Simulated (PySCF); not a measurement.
iodine monochloride (ClI), singlet, geometry from GFN2-xTB (all electrons, no relativity).

PySCF was given this input:
```python
from pyscf import gto, scf

mol = gto.Mole()
mol.atom = '''
    Cl   -0.000000   -0.000000   -1.746255
    I     0.000000    0.000000    0.560119
'''
mol.basis = '6-311g**'
mol.charge = 0
mol.spin = 0
mol.verbose = 5
mol.build()

mf = scf.RHF(mol)
mf.kernel()
mf.analyze()
```

What does this run give for the nuclear repulsion energy, HOMO-LUMO gap?


- nuclear repulsion energy: 206.7265 Eh
- HOMO-LUMO gap: 10.57 eV
